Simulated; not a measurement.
`NC[NH][GaH][Cl]` + H₂S → `[SH][GaH][Cl]` + `NCN`  (ligand exchange at a Ga–N bond)

Isolated molecules relaxed with PBE0-D4/def2-TZVP; ΔE leaves out vibrations. CCSD(T)/CBS is the MP2 limit (def2-TZVPP, def2-QZVPP) plus CCSD(T) − MP2 in def2-TZVPP, frozen cores. This one scheme is used for every species. For Ga outer-core shells are correlated without core-valence functions, which leaves a few kJ/mol of doubt a bond. Scalar relativity is left out up to krypton. One conformer a species, not always the lowest.

```tsv
species	CCSD/def2-TZVPP energy (Eh)
`NC[NH][GaH][Cl]`	-2534.20313
H₂S	-398.92311
`[SH][GaH][Cl]`	-2782.18943
`NCN`	-150.95083
```

**Question.** Work out ΔE.

**Answer.** ΔE = (-2782.18943) + (-150.95083) − (-2534.20313) − (-398.92311) = -0.01402 Eh = -0.38 eV. CCSD(T)/CBS gives -0.39 eV.

Largest T1 diagnostic among the species: 0.013.

The D4 term adds +0.04 eV with B3LYP and +0.02 eV with PBE0; it sums over pairs of atoms, weighted by their polarisabilities, and B3LYP, whose exchange is more repulsive, gets the larger term. In def2-TZVPP, CCSD(T) changes the Hartree–Fock value by +0.14 eV (the triples alone add +0.01 eV) and MP2 changes it by +0.14 eV.

B3LYP here is the variant with VWN-RPA as its local correlation; programs differ in this.

Wall times of runs on species here (3 to 11 atoms): PBE0-D4/def2-TZVPP single point (4 runs), 0.25 to 3.4 s each on 2 to 4 threads; PBE0-D4/def2-TZVP vibrational analysis (3 runs), 2.9 to 86 s each on 2 threads. They ran on Arm Neoverse V1 or Arm Neoverse V2 (where recorded). Some hosts were shared, and the program was a development build.
